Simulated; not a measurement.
The numbers below are computed, except where a source is named.
Cm, configuration [Rn] 5f7 6d1 7s2. Level of theory: scalar-relativistic Kohn-Sham, LDA (Slater exchange, Perdew-Wang correlation), spin-unpolarised, spherical densities, finite nucleus; Fermi nuclear charge, rms radius 5.8153 fm; hard spherical wall at 20 bohr (a radial shooting solver on a logarithmic mesh with Libxc functionals).

Local quantities along the radius. ELF = 1/(1 + alpha^2) is the electron localisation function; alpha = (tau - tau_W)/tau_unif compares the Pauli kinetic energy density with that of the uniform gas; 4 pi r^2 rho is in e/bohr; -r V(r) is the screened charge that the Kohn-Sham potential presents (atomic units). tau is taken from the large components.

r (bohr)	ELF	alpha	4 pi r^2 rho	-r V(r)
0.001024	1.000	0.02069	28.41	95.29
0.001211	0.999	0.02270	34.86	95.16
0.001433	0.999	0.02523	42.48	95.00
0.001695	0.999	0.02845	51.33	94.81
0.001989	0.999	0.03240	60.92	94.61
0.002353	0.999	0.03784	72.13	94.35
0.002783	0.998	0.04519	84.28	94.05
0.003292	0.997	0.05535	96.96	93.70
0.003894	0.995	0.06978	109.6	93.28
0.004607	0.992	0.09089	121.2	92.81
0.005449	0.985	0.1228	131.0	92.25
0.006446	0.971	0.1724	137.7	91.61
0.007625	0.940	0.2520	140.6	90.88
0.00902	0.873	0.3807	139.3	90.03
0.01067	0.745	0.5848	134.6	89.06
0.01262	0.564	0.8787	128.3	87.96
0.01493	0.406	1.209	123.5	86.70
0.01766	0.337	1.402	123.9	85.27
0.02089	0.370	1.306	132.3	83.65
0.02472	0.490	1.020	148.7	81.83
0.02901	0.631	0.7652	168.2	79.89
0.03431	0.727	0.6129	185.4	77.62
0.04059	0.741	0.5913	191.0	75.11
0.04801	0.659	0.7193	182.0	72.35
0.0568	0.488	1.024	164.4	69.33
0.06719	0.359	1.337	152.1	66.05
0.07948	0.393	1.242	156.5	62.51
0.09402	0.561	0.8848	174.0	58.73
0.1112	0.690	0.6705	185.4	54.74
0.1316	0.674	0.6955	172.7	50.58
0.1556	0.485	1.030	141.3	46.29
0.1841	0.316	1.471	118.1	41.91
0.2178	0.412	1.194	120.9	37.48
0.2576	0.637	0.7552	134.7	33.10
0.3047	0.715	0.6314	129.7	28.88
0.3605	0.617	0.7880	99.48	24.96
0.423	0.393	1.244	67.30	21.53
0.5004	0.312	1.484	49.43	18.22
0.592	0.505	0.9901	45.47	15.18
0.7003	0.636	0.7562	41.87	12.41
0.8284	0.569	0.8712	33.39	9.949
0.9799	0.441	1.126	24.15	7.848
1.159	0.411	1.197	17.68	6.114
1.371	0.483	1.036	13.32	4.720
1.622	0.526	0.9484	9.524	3.620
1.919	0.454	1.097	6.102	2.768
2.27	0.299	1.532	3.578	2.119
2.685	0.199	2.008	2.110	1.638
3.176	0.220	1.881	1.364	1.296
3.757	0.356	1.346	0.9293	1.053
4.445	0.487	1.027	0.5928	0.8695
5.258	0.465	1.073	0.3231	0.7150
6.17	0.287	1.576	0.1492	0.5795
7.299	0.087	3.237	0.05240	0.4434
8.634	0.013	8.798	0.01415	0.3168
10.21	0.001	30.44	0.002908	0.2082
12.08	0.000	126.7	0.0004547	0.1249

On this mesh the ELF has minima near r = 0.018, 0.067, 0.18, 0.50, 1.2, 2.7 bohr, which separate the shells, and maxima near 0.041 (0.74), 0.11 (0.69), 0.30 (0.71), 0.70 (0.64), 1.6 (0.53), 4.4 (0.49).

The calculation behind this took 0.26 s on one thread (processor not recorded).
